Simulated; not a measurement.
Born–Oppenheimer molecular dynamics of BClFH2N (6 atoms, charge 0, multiplicity 1). It starts from a relaxed structure.

All numbers below come from RKS PBE-D4/6-31G* in the program.

* ensemble: NVT, Nosé–Hoover chain
* time step: 1 fs
* steps asked: 150
* set temperature: 1000 K
* thermostat: time constant 100 fs, chain length 1
* seed: 980263

Frames 2 fs apart, positions in Å, forces in eV/Å.

Velocities at 80 fs (Å/ps):

```
B -7.61 -8.93 8.15
N 5.50 3.53 -0.05
H -0.82 -11.73 -34.54
H -3.03 2.58 -18.78
Cl -1.85 0.42 0.54
F 3.93 2.17 -2.77
```

```xyz
6
Properties=species:S:1:pos:R:3:forces:R:3 time_fs=80 energy_less_start_eV=0.332 T=520
B 0.077 0.041 0.056 -3.10 -0.94 1.36
N -0.053 0.002 1.508 1.98 -0.04 -0.91
H -0.888 0.120 2.061 -0.68 -0.08 -0.38
H 0.747 -0.160 2.144 -0.25 0.36 -0.67
Cl 1.575 0.120 -0.860 0.02 0.03 0.12
F -1.159 -0.149 -0.600 2.03 0.68 0.48
6
Properties=species:S:1:pos:R:3:forces:R:3 time_fs=82 energy_less_start_eV=0.184 T=817
B 0.057 0.022 0.075 -1.99 -0.63 0.42
N -0.039 0.009 1.506 0.67 0.14 -2.14
H -0.906 0.095 1.989 -0.94 -0.10 0.27
H 0.742 -0.149 2.100 0.93 0.09 0.62
Cl 1.571 0.121 -0.858 -0.25 -0.03 0.31
F -1.149 -0.144 -0.606 1.58 0.52 0.52
6
Properties=species:S:1:pos:R:3:forces:R:3 time_fs=84 energy_less_start_eV=0.105 T=981
B 0.029 0.000 0.095 -0.50 -0.26 -0.73
N -0.024 0.017 1.498 -1.11 0.19 -1.19
H -0.956 0.066 1.924 0.51 -0.22 0.17
H 0.768 -0.134 2.076 0.76 0.07 0.85
Cl 1.567 0.121 -0.857 -0.51 -0.10 0.48
F -1.136 -0.138 -0.610 0.84 0.32 0.42
6
Properties=species:S:1:pos:R:3:forces:R:3 time_fs=86 energy_less_start_eV=0.172 T=870
B 0.000 -0.023 0.112 1.15 0.11 -1.79
N -0.011 0.025 1.488 -0.90 -0.12 0.84
H -0.989 0.029 1.866 1.40 -0.18 0.35
H 0.821 -0.115 2.081 -0.84 0.27 -0.13
Cl 1.562 0.122 -0.855 -0.69 -0.17 0.60
F -1.121 -0.131 -0.613 -0.13 0.09 0.13
6
Properties=species:S:1:pos:R:3:forces:R:3 time_fs=88 energy_less_start_eV=0.297 T=646
B -0.026 -0.046 0.124 2.69 0.45 -2.35
N -0.001 0.032 1.479 -0.20 -0.27 1.59
H -0.972 -0.015 1.823 0.78 -0.08 0.93
H 0.845 -0.087 2.083 -1.33 0.25 -0.50
Cl 1.557 0.123 -0.852 -0.75 -0.24 0.64
F -1.106 -0.124 -0.616 -1.19 -0.11 -0.30
6
Properties=species:S:1:pos:R:3:forces:R:3 time_fs=90 energy_less_start_eV=0.370 T=512
B -0.042 -0.068 0.127 3.80 0.76 -2.23
N 0.009 0.040 1.475 -0.39 -0.14 0.70
H -0.926 -0.063 1.814 -0.52 -0.08 1.46
H 0.822 -0.049 2.068 -0.09 0.03 0.21
Cl 1.551 0.123 -0.849 -0.71 -0.29 0.61
F -1.094 -0.117 -0.620 -2.09 -0.28 -0.74
6
Properties=species:S:1:pos:R:3:forces:R:3 time_fs=92 energy_less_start_eV=0.387 T=493
B -0.045 -0.086 0.122 4.14 1.00 -1.68
N 0.018 0.046 1.472 -2.00 -0.21 0.05
H -0.897 -0.114 1.859 -0.37 0.02 1.10
H 0.797 -0.010 2.062 1.37 -0.09 0.99
Cl 1.544 0.123 -0.845 -0.58 -0.33 0.53
F -1.085 -0.111 -0.625 -2.55 -0.40 -0.99
6
Properties=species:S:1:pos:R:3:forces:R:3 time_fs=94 energy_less_start_eV=0.284 T=693
B -0.034 -0.102 0.112 3.55 1.16 -1.09
N 0.021 0.053 1.470 -1.94 -0.67 1.68
H -0.879 -0.164 1.945 0.72 0.34 0.00
H 0.817 0.027 2.089 0.39 -0.02 -0.10
Cl 1.536 0.123 -0.840 -0.34 -0.33 0.40
F -1.082 -0.105 -0.632 -2.39 -0.47 -0.90
6
Properties=species:S:1:pos:R:3:forces:R:3 time_fs=96 energy_less_start_eV=0.241 T=794
B -0.010 -0.113 0.097 2.16 1.26 -0.46
N 0.020 0.057 1.472 -0.64 -0.89 2.75
H -0.835 -0.202 2.033 0.88 0.49 -0.76
H 0.853 0.063 2.112 -0.77 -0.02 -1.25
Cl 1.528 0.122 -0.835 0.04 -0.30 0.19
F -1.083 -0.100 -0.641 -1.66 -0.54 -0.48
6
Properties=species:S:1:pos:R:3:forces:R:3 time_fs=98 energy_less_start_eV=0.195 T=892
B 0.022 -0.120 0.081 0.22 1.34 0.37
N 0.016 0.059 1.482 0.42 -0.71 1.41
H -0.760 -0.222 2.094 -0.15 0.22 -0.61
H 0.863 0.098 2.091 -0.46 -0.03 -1.09
Cl 1.519 0.121 -0.829 0.60 -0.23 -0.13
F -1.088 -0.097 -0.651 -0.64 -0.59 0.06
6
Properties=species:S:1:pos:R:3:forces:R:3 time_fs=100 energy_less_start_eV=0.282 T=743
B 0.055 -0.123 0.066 -1.91 1.31 1.28
N 0.014 0.059 1.495 0.59 -0.41 -1.34
H -0.692 -0.235 2.135 -1.32 -0.25 0.09
H 0.858 0.134 2.030 0.98 0.09 0.01
Cl 1.512 0.120 -0.824 1.33 -0.11 -0.55
F -1.094 -0.094 -0.661 0.34 -0.63 0.51
6
Properties=species:S:1:pos:R:3:forces:R:3 time_fs=102 energy_less_start_eV=0.418 T=494
B 0.082 -0.120 0.055 -3.77 1.16 1.98
N 0.013 0.058 1.506 0.39 -0.48 -2.07
H -0.668 -0.257 2.176 -0.85 -0.16 -0.19
H 0.887 0.172 1.968 1.09 0.09 0.46
Cl 1.506 0.118 -0.819 2.08 0.03 -1.00
F -1.100 -0.093 -0.670 1.05 -0.64 0.81
```

Of the whole run (150 fs, mean temperature of the second half 677 K): The conserved energy stayed within 2.1 meV per atom of its start (net change 0.67 meV per atom), so the integration is sound. The mean temperature of the second half is 32 % below the set value. A run of 0.15 ps of so small a system gives no equilibrium averages.

The run took 3.7 min on 1 thread of Arm Neoverse V1, with other jobs on the host, peak memory 0.11 GiB.
